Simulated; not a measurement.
The gradient vanishes at this geometry of SiF(OH)3 (point group Cs).

```xyz
8

Si    -0.1719     0.0000     0.0884
F     -0.1777     0.0000     1.6838
O      1.3993     0.0000    -0.3471
H      2.0481     0.0000     0.3573
O     -0.9799     1.2782    -0.4812
H     -0.5689     2.1394    -0.4100
O     -0.9799    -1.2782    -0.4812
H     -0.5689    -2.1394    -0.4100
```
Charge 0, spin multiplicity 1.

Task: A frequency calculation with PBE0/def2-TZVP, restricted follows. What does it show?

Result: First-order saddle, 111i cm⁻¹. Vibrational wavenumbers (cm⁻¹): 111i, 165, 213, 292, 316, 364, 370, 383, 771, 786, 818, 848, 933, 1018, 1031, 3935, 3949, 3949. The lowest imaginary mode moves mainly H8, H6. Stepping along it and relaxing lowers the energy by 4.94 kJ/mol: the bonds are kept, in a shape that is tetrahedral (that point against this one: another conformation, H–O–Si–O torsions 60/61/178/179° against 45/121/168°), and the point group is then C3 (minimum).
